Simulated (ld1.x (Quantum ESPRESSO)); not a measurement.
# Building the ultrasoft potential for Zr (Z = 40) (LDA (PZ), scalar-relativistic).

| Item | Value |
| --- | --- |
| Element | zirconium (Zr) |
| Generator | ld1.x (Quantum ESPRESSO) 7.5 |
| Type | ultrasoft |
| Functional | LDA (PZ) |
| Relativity | scalar-relativistic |
| Frozen core | [Ar] 3d10 |
| Valence charge | 12 |
| Reference configuration | 4s2 4p6 4d1 5s0 5p0 (charge +3) |
| Partial waves | 4s (bound): rcut 2.15, rcutus 2.50 bohr; 5s (bound, empty): rcut 2.15, rcutus 2.50 bohr; 4p (bound): rcut 1.80, rcutus 2.00 bohr; 5p (bound, empty): rcut 1.80, rcutus 2.00 bohr; 4d (bound): rcut 1.95, rcutus 2.30 bohr; 4d channel at -1.1 Ry: rcut 1.95, rcutus 2.30 bohr; 4f channel at 0.1 Ry: rcut 1.65, rcutus 2.05 bohr; 4f channel at 0.75 Ry: rcut 1.65, rcutus 2.05 bohr |
| Local potential | all-electron potential smoothed inside 2.30 bohr (lloc = -2) |
| Core correction | Bessel-smoothed model core inside 2.00 bohr |
| Augmentation charge | built from norm-conserving waves at rcut, not smoothed further |

All-electron outer shells of the reference configuration (LDA (PZ), scalar-relativistic, ld1.x):

```csv
shell,level (eV),outermost node (bohr),outermost maximum (bohr)
3d,-202.81,–,0.35
4s,-81.64,0.55,1.08
4p,-59.29,0.56,1.17
4d,-28.38,0.58,1.51
5s,-24.38,1.42,2.65
5p,-18.90,1.60,3.08
```

Problem. Is the overlap operator S = 1 + Σ q|β⟩⟨β| positive definite (Bessel basis up to 400 Ry)?

Solution. No: its lowest eigenvalue is -0.004, in the s channel, so the generalised eigenproblem breaks down once the basis is large enough.

Its largest configuration-test error is -19843 meV (4s2 4p6 4d2 5s0 5p0), which is poor. Test run stopped at test 4 of 9 (negative rho), 2 before it not solved. Not counted: 4s2 4p6 4d2 5s2 5p0 (solver errors, printed error +8.6 eV); 4s2 4p6 4d2 5s1 5p0 (solver errors, printed error -14.7 eV).

A Bessel basis up to 400 Ry misses an occupied level by 2.82 Ry, so cutoffs and ghosts were not judged. Its overlap operator is not positive definite in a basis up to 400 Ry (lowest eigenvalue s -0.0035), so the file is unfit for use: the generalised eigenproblem breaks down once the basis is large enough, and its test numbers describe a broken file. The potential misses its own reference levels by up to 31.9 eV, so it is not fit for use.

Timing: the run behind this took 2.2 s on one thread (processor not recorded).
